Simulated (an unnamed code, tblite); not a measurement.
Forces on C₄H₄MnO₁₀⁻ (relaxed from a model of cis-[Mn(H2O)2(ox)2]-, whose bonding it doesn't keep) at its PBE-D4/def2-SVP geometry. The state is a quintet with charge -1.

The xTB rows come from tblite. Single mean-field runs in def2-TZVP are fitted with def2-universal-jkfit. In the quintet geometry the species has come apart into loosely held pieces.

GFN1-xTB (tblite), largest force 2.75 eV/Å:

```xyz
19
positions Å, forces eV/Å
C     2.613   -0.283    0.411   -0.947    2.114    1.169
C     2.493   -1.435   -0.646   -1.316   -1.383   -1.855
C    -2.187    1.475   -0.910    1.267    1.066    2.193
C    -2.221    0.463   -2.106    0.937   -2.034   -1.461
Mn    0.040   -0.160   -0.660    0.105    0.305   -0.263
O    -0.339    0.933    2.420    0.401    0.435   -0.954
O    -0.755   -1.278    1.083    0.533   -0.138    1.172
O     1.505    0.453    0.461    1.537   -1.919   -0.746
O     3.597   -0.115    1.108   -1.014   -0.440   -0.879
O     3.406   -2.209   -0.875   -0.888    0.979    0.493
O     1.296   -1.467   -1.216    1.913    0.820    1.506
O    -1.086    1.320   -0.173   -1.692   -0.449   -1.983
O    -3.065    2.287   -0.688    0.821   -1.051   -0.485
O    -3.107    0.469   -2.942    0.897    0.201    1.114
O    -1.193   -0.373   -2.078   -1.470    1.937    0.719
H    -0.836    1.396    1.697    0.245   -0.364    0.686
H     0.567    0.959    2.017   -0.661   -0.054    0.478
H    -0.659   -0.511    1.760   -0.122   -0.552   -0.676
H    -0.069   -1.924    1.337   -0.544    0.524   -0.230
```

GFN2-xTB (tblite), largest force 1.90 eV/Å:

```
C -0.503 0.979 0.407
C -0.845 -0.613 -0.945
C 0.777 0.437 1.028
C 0.677 -1.155 -0.673
Mn 0.124 0.378 -0.781
O 0.395 0.307 -1.190
O 0.274 -0.409 1.118
O 1.280 -1.162 -0.321
O -0.642 -0.144 -0.392
O -0.479 0.451 0.226
O 1.421 0.523 1.014
O -1.300 -0.116 -1.343
O 0.521 -0.560 -0.142
O 0.457 0.059 0.550
O -1.174 1.442 0.376
H 0.062 -0.181 0.682
H -0.412 -0.003 0.556
H -0.246 -0.374 -0.116
H -0.387 0.141 -0.052
```

PBE-D4/def2-TZVP (unnamed code), largest force 0.26 eV/Å:

```
C 0.045 -0.014 -0.005
C 0.087 -0.014 0.047
C -0.069 0.008 -0.042
C -0.111 0.054 0.001
Mn 0.116 0.161 -0.092
O 0.068 0.179 -0.165
O 0.072 -0.122 0.220
O 0.133 -0.011 -0.057
O -0.140 0.011 -0.070
O -0.140 0.084 -0.001
O 0.048 -0.082 -0.057
O -0.071 0.067 -0.083
O 0.150 -0.094 0.001
O 0.146 -0.032 0.090
O -0.054 -0.051 -0.076
H -0.039 -0.002 0.208
H -0.047 0.001 0.197
H -0.059 -0.155 -0.059
H -0.136 0.012 -0.057
```

Wall-clock times with 19 atoms in the input: PBE-D4/def2-TZVP single point in the unnamed code, 6.5 s on one NVIDIA H100 GPU, with 2 threads of AMD EPYC 7R13. The times give a sense of scale. The hosts and some GPUs were shared, and the unnamed code was a development build.
